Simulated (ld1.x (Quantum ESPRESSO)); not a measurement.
**Building the RRKJ potential for praseodymium (PBE, fully relativistic).**

ld1.x (Quantum ESPRESSO) 7.5 input, shortened:

```
&input
   title='Pr', zed=59., rel=2, dft='PBE', iswitch=3,
   config='[Xe] 4f2.5 5d0.5 6s2 6p0', rel_dist='average'
 /
 &inputp
   pseudotype=2, tm=.false., lloc=0,
   nlcc=.true., new_core_ps=.true., rcore=0.95
 /
4
5P  2  1   6.00   0.00  1.65  1.65  0.0
5D  3  2   0.50   0.00  2.60  2.60  0.0
4F  4  3   2.50   0.00  1.15  1.15  0.0
5S  1  0   2.00   0.00  2.60  2.60  0.0
 &test
   configts(1)='4f2.5 5s2 5p6 5d0.5 6s2 6p0'
 /
```

Open shells are filled in proportion to 2j + 1 (rel_dist='average').

Occupied shells without a wave of their own: 6s. They enter only through the test configuration that unscreens the potential, and ld1.x also counts them in the model core charge.

(1) Is a potential produced?

## Answers

(1) No. ld1.x (Quantum ESPRESSO) 7.5 stopped with "compute_phi: phi has nodes before r_c": the RRKJ expansion in Bessel functions gave a pseudo-wave with a node inside its radius. Before that it printed "This function has    1 nodes for 0 < r <    1.645".

Timing: the calculation behind this lasted 0.83 s of wall time on one thread (processor not recorded).
